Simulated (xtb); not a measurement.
xtb input (GFN2-xTB):

```bash
xtb mol.xyz --gfn 2 --ohess tight --chrg 0 --uhf 1
```
mol.xyz:
```
10

C     -1.57927636     0.22137074    -0.02363877
C     -0.26525213    -0.31816971     0.39113628
O      0.72015162     0.44240954    -0.26468946
C      2.01477252     0.01567457     0.02044023
O      2.33744262    -0.94066425     0.70787714
H     -1.72901814     0.20249949    -1.08652379
H     -2.44096894    -0.31104909     0.49241156
H     -1.68688849     1.28416759     0.30146962
H     -0.20444152    -1.41090633    -0.01656271
H      2.76983923     0.71747791    -0.50412333
```

Output:

```
           -------------------------------------------------
          |                Calculation Setup                |
           -------------------------------------------------

           -------------------------------------------------
          |                 G F N 2 - x T B                 |
           -------------------------------------------------

        Reference                      10.1021/acs.jctc.8b01176
      * Hamiltonian:
        H0-scaling (s, p, d)           1.850000    2.230000    2.230000
        zeta-weighting                 0.500000
      * Dispersion:
        s8                             2.700000
        a1                             0.520000
        a2                             5.000000
        s9                             5.000000
      * Repulsion:
        kExp                           1.500000    1.000000
        rExp                           1.000000
      * Coulomb:
        alpha                          2.000000
        third order                    shell-resolved
        anisotropic                    true
        a3                             3.000000
        a5                             4.000000
        cn-shift                       1.200000
        cn-exp                         4.000000
        max-rad                        5.000000

          ...................................................
          :                      SETUP                      :
          :.................................................:
          :  # basis functions                  25          :
          :  # atomic orbitals                  25          :
          :  # shells                           15          :
          :  # electrons                        29          :
          :  max. iterations                   250          :
          :  Hamiltonian                  GFN2-xTB          :
          :  restarted?                      false          :
          :  GBSA solvation                  false          :
          :  PC potential                    false          :
          :  electronic temp.          300.0000000     K    :
          :  accuracy                    1.0000000          :
          :  -> integral cutoff          0.2500000E+02      :
          :  -> integral neglect         0.1000000E-07      :
          :  -> SCF convergence          0.1000000E-05 Eh   :
          :  -> wf. convergence          0.1000000E-03 e    :
          :  Broyden damping             0.4000000          :
          :  net charge                          0          :
          :  unpaired electrons                  1          :
          ...................................................

 iter      E             dE          RMSdq      gap      omega  full diag
   1    -17.0847714 -0.170848E+02  0.472E+00    3.12       0.0  T
   2    -17.1221951 -0.374237E-01  0.241E+00    2.50       1.0  T
   3    -17.1254398 -0.324470E-02  0.153E+00    2.76       1.0  T
   4    -17.1291074 -0.366764E-02  0.179E-01    2.43       1.0  T
   5    -17.1292437 -0.136305E-03  0.805E-02    2.53       1.0  T
   6    -17.1292559 -0.121872E-04  0.346E-02    2.52       1.0  T
[...]
     1   6 C        2   6 C                                       1.4729587 (max)
     2   6 C        3   8 O                                       1.3443536
     3   8 O        4   6 C                                       1.3380267
     4   6 C        5   8 O                                       1.2048788
     1   6 C        6   1 H                                       1.0930204
     1   6 C        7   1 H                                       1.0927029
     1   6 C        8   1 H                                       1.0865915
     2   6 C        9   1 H                                       1.0778800 (min)
     4   6 C       10   1 H                                       1.0981848

 * 3 distinct bonds (by element types)

   Z      Z             #   av. dist./Å        max./Å        min./Å
   1 H    6 C           5     1.0896759     1.0981848     1.0778800
   6 C    6 C           1     1.4729587     1.4729587     1.4729587
   6 C    8 O           3     1.2957530     1.3443536     1.2048788

           -------------------------------------------------
          |               Frequency Printout                |
           -------------------------------------------------
 projected vibrational frequencies (cm⁻¹)
eigval :       -0.00    -0.00    -0.00     0.00     0.00     0.00
eigval :       79.59   106.75   202.67   344.51   384.43   509.23
eigval :      745.72   854.92   903.37   994.47  1083.15  1130.62
eigval :     1168.90  1311.84  1345.41  1388.89  1438.79  1463.29
eigval :     1718.96  2872.28  2937.62  2967.99  3055.42  3103.45
 reduced masses (amu)
   1: 10.62   2: 11.65   3: 12.71   4: 13.75   5: 13.65   6: 10.77   7:  3.43   8:  8.74
   9: 12.55  10:  9.00  11: 10.54  12:  4.87  13: 13.03  14:  5.42  15:  7.15  16:  3.60
  17: 13.12  18:  8.38  19:  6.50  20:  6.42  21:  4.16  22:  3.64  23:  1.60  24:  1.81
  25: 13.45  26:  1.73  27:  1.92  28:  1.45  29:  1.74  30:  1.80
 IR intensities (km·mol⁻¹)
   1:  0.59   2:  1.15   3:  1.22   4:  2.12   5:  0.90   6:  1.84   7:  2.29   8:  0.49
   9:  5.73  10: 28.40  11:  5.49  12: 13.47  13: 29.91  14:  3.91  15: 47.80  16:  5.26
  17: 40.74  18: 22.44  19: 22.94  20: 17.17  21: 23.97  22: 10.25  23: 11.95  24:  8.58
  25:624.05  26: 66.67  27: 10.19  28: 16.86  29:  7.31  30: 16.50
 Raman intensities (Ä⁴*amu⁻¹)
   1:  0.00   2:  0.00   3:  0.00   4:  0.00   5:  0.00   6:  0.00   7:  0.00   8:  0.00
   9:  0.00  10:  0.00  11:  0.00  12:  0.00  13:  0.00  14:  0.00  15:  0.00  16:  0.00
  17:  0.00  18:  0.00  19:  0.00  20:  0.00  21:  0.00  22:  0.00  23:  0.00  24:  0.00
  25:  0.00  26:  0.00  27:  0.00  28:  0.00  29:  0.00  30:  0.00
 output can be read by thermo (or use thermo option).
 writing <g98.out> molden fake output.
 recommended (thermochemical) frequency scaling factor: 1.0
           -------------------------------------------------
          |             Thermodynamic Functions             |
           -------------------------------------------------

cs  symmetry found (for desy threshold:  0.10E+00) used in thermo

          ...................................................
          :                      SETUP                      :
          :.................................................:
          :  # frequencies                          24      :
          :  # imaginary freq.                       0      :
          :  linear?                             false      :
          :  only rotor calc.                    false      :
          :  symmetry                               cs      :
          :  rotational number                       1      :
          :  scaling factor                  1.0000000      :
          :  rotor cutoff                   50.0000000 cm⁻¹ :
          :  imag. cutoff                  -20.0000000 cm⁻¹ :
          :.................................................:

    mode    ω/cm⁻¹     T·S(HO)/kcal·mol⁻¹    T·S(FR)/kcal·mol⁻¹   T·S(vib)
   ------------------------------------------------------------------------
Note: The following floating-point exceptions are signalling: IEEE_UNDERFLOW_FLAG IEEE_DENORMAL
normal termination of xtb
       1     79.59    -1.16305 ( 86.53%)    -0.91835 ( 13.47%)    -1.13007
       2    106.75    -0.99201 ( 95.41%)    -0.83152 (  4.59%)    -0.98464
       3    202.67    -0.62872 ( 99.63%)    -0.64176 (  0.37%)    -0.62877
   ------------------------------------------------------------------------

   temp. (K)  partition function   enthalpy   heat capacity  entropy
                                   cal/mol     cal/K/mol   cal/K/mol   J/K/mol
 298.15  VIB   21.7                 2084.874     13.441     12.977
         ROT  0.704E+05              888.752      2.981     25.162
         INT  0.153E+07             2973.626     16.422     38.140
         TR   0.604E+27             1481.254      4.968     38.765
         TOT                        4454.8803    21.3897    76.9049   321.7701

       T/K    H(0)-H(T)+PV         H(T)/Eh          T*S/Eh         G(T)/Eh
   ------------------------------------------------------------------------
    298.15    0.709930E-02    0.802564E-01    0.365400E-01    0.437164E-01
   ------------------------------------------------------------------------

         :::::::::::::::::::::::::::::::::::::::::::::::::::::
         ::                  THERMODYNAMIC                  ::
         :::::::::::::::::::::::::::::::::::::::::::::::::::::
         :: total free energy         -16.987079443062 Eh   ::
         ::.................................................::
         :: total energy              -17.030795860938 Eh   ::
         :: zero point energy           0.073157110890 Eh   ::
         :: G(RRHO) w/o ZPVE           -0.029440693014 Eh   ::
         :: G(RRHO) contrib.            0.043716417876 Eh   ::
         :::::::::::::::::::::::::::::::::::::::::::::::::::::

optimized geometry written to: xtbopt.xyz

           -------------------------------------------------
          | TOTAL ENERGY              -17.030795860938 Eh   |
          | TOTAL ENTHALPY            -16.950539446371 Eh   |
          | TOTAL FREE ENERGY         -16.987079443062 Eh   |
          | GRADIENT NORM               0.000217648188 Eh/α |
          | HOMO-LUMO GAP               2.587113412990 eV   |
           -------------------------------------------------

------------------------------------------------------------------------
------------------------------------------------------------------------
 total:
 SCF:
 ANC optimizer:
 analytical hessian:
```
